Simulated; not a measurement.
Coulomb parameter of the 3d shell of the iron ion Fe+ in the model configuration [Ar] 3d6 4s1, as a second difference U = [E(n + 0.25) + E(n - 0.25) - 2 E(n)] / (0.25)^2 with all orbitals relaxed. "Bare": the charge of the atom changes with n. "Screened": the 4s shell takes up the change at fixed total charge, which measures U(3d,3d) + U(4s,4s) - 2 U(3d,4s). Calculated with a radial shooting solver on a logarithmic mesh with Libxc functionals: scalar-relativistic Kohn-Sham, r2SCAN, spin-unpolarised, spherical densities, finite nucleus; meta-GGA in the generalised Kohn-Sham scheme; Fermi nuclear charge, rms radius 3.7377 fm. Estimate both.

Answer. U(bare) = 14.260 eV, U(screened by 4s) = 2.973 eV, against the Slater integral F0(3d,3d) = 23.002 eV with frozen orbitals.

Timing: 5 timed runs behind this needed 0.11 to 0.12 s of wall time each (median 0.12 s), on one thread of Arm Neoverse N1. The hosts were shared, so the times are rough.
